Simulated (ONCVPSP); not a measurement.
Cutoff test, americium (Am), ONCV

* Element: americium (Am)
* Generator: ONCVPSP 4.0.1
* Type: optimised norm-conserving Vanderbilt (ONCV)
* Functional: PBE
* Relativity: scalar-relativistic
* Frozen core: [Xe] 4f14 5d10
* Valence charge: 17
* Reference configuration: 5f7 6s2 6p6 7s1 7p1
* Partial waves: 6s+7s: rc 2.00 bohr, ncon 4, nbas 8, qcut 5 1/bohr, 2 projectors; 6p+7p: rc 2.75 bohr, ncon 3, nbas 7, qcut 5.9 1/bohr, 2 projectors; d scattering state at 0.02 Ha: rc 2.15 bohr, ncon 4, nbas 7, qcut 5.2 1/bohr, 1 projector; 5f: rc 1.70 bohr, ncon 4, nbas 9, qcut 9.6 1/bohr, 2 projectors, debl 1.2 Ha
* Local potential: polynomial inside 1.70 bohr (lpopt 5, dvloc0 0 Ha)
* Core correction: none

In the d channel the program set the typed energies aside and used 0.050 Ha.

For each optimised wave give the share of its norm inside rc, the residual kinetic energy above qcut (Ha) and the cutoffs (Ha) for errors of 10, 1, 0.1 and 0.01 mHa per electron.

| wave | norm inside rc | residual KE | 10 mHa | 1 mHa | 0.1 mHa | 0.01 mHa |
| --- | --- | --- | --- | --- | --- | --- |
| 6s | 0.909 | 2.5e-04 | 8.5 | 11.0 | 24.0 | 45.0 |
| 7s | 0.048 | 1.2e-04 | 6.6 | 10.2 | 13.1 | 31.2 |
| 6p | 0.939 | 2.0e-08 | 3.9 | 6.9 | 11.1 | 13.2 |
| 7p | 0.034 | 5.0e-09 | 2.6 | 4.0 | 8.5 | 11.9 |
| d projector 1 | 0.050 | 3.9e-06 | 2.6 | 4.2 | 7.2 | 12.2 |
| 5f | 0.773 | 1.3e-05 | 32.9 | 38.2 | 42.5 | 49.8 |
| f projector 2 | 0.125 | 1.6e-05 | 31.8 | 38.0 | 42.8 | 49.3 |

The occupied waves need 38 Ha and 43 Ha for 1 and 0.1 mHa. Note: no bound ghost flagged; GHOST(+) flagged for s at 77.9 eV.

The ONCVPSP run behind this took 5.4 s of wall time on one thread (processor not recorded).
